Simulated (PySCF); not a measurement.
Molecule: SMILES CC[C@@]12C[C@@H]1[C@@H]2OC, C7H12O.

Bonds (- single, = double, # triple, : aromatic): C1-C2, C2-C3, C3-C4, C4-C5, C5-C6, C6-O7, O7-C8, C5-C3, C6-C3. C1 carries H9, H10, H11; C2 carries H12, H13; C4 carries H14, H15; C5 carries H16; C6 carries H17; C8 carries H18, H19, H20. Stereochemistry as in CC[C@@]12C[C@@H]1[C@@H]2OC. H14 is cis to C6 on the ring; H12 is pro-R; H13 is pro-S; H15 is trans to C6 on the ring.

Frames of a GFN2-xTB Langevin trajectory at 400 K; GIAO PBE0/pcSseg-1 shieldings in PySCF 2.14, gas phase, non-relativistic; equivalent atoms averaged within each frame.

Chemical shifts δ = σref − σ; TMS for ¹³C (σref 186.93), ¹H (σref 31.72); H2O for ¹⁷O (σref 336.08), all at this level. The references are static minima.

**Question.** How do the shifts (ppm) fluctuate along the trajectory?

**Answer.** 
```
         time (fs)    C6    C8    C4    C3    C2    C1    C5    O7  H18/H19/H20   H17
               250  88.7  60.1  35.3  33.9  30.1  23.6  12.4  28.5         3.72  3.71
               425  89.1  62.3  31.9  35.0  21.3  23.0  28.4  28.8         2.65  3.97
               625  80.6  56.9  26.4  27.2  27.3  28.5  17.5  26.7         3.43  3.74
               800  90.7  56.2  18.6  29.9  24.3  22.6  22.7  17.3         3.27  5.16
              1000  91.4  59.3  27.8  43.0  30.1  20.0  18.0  32.8         3.69  3.12
    mean of frames  88.1  59.0  28.0  33.8  26.6  23.6  19.8  26.8         3.35  3.94
standard deviation   4.3   2.5   6.3   6.0   3.8   3.1   6.0   5.8         0.43  0.75
```

5 frames give an uncertainty of the mean of about the standard deviation over 2.2 at best, since frames this close in time may not be independent; classical motion lacks zero-point vibration, and the reference would need the same averaging.

Timing: 5 timed runs behind this (PBE0/pcSseg-1 NMR shielding; inputs of 20 atoms) took 50 to 51 s of wall time each (median 51 s), on one thread of Arm Neoverse N1. The hosts were shared, so the times are rough.
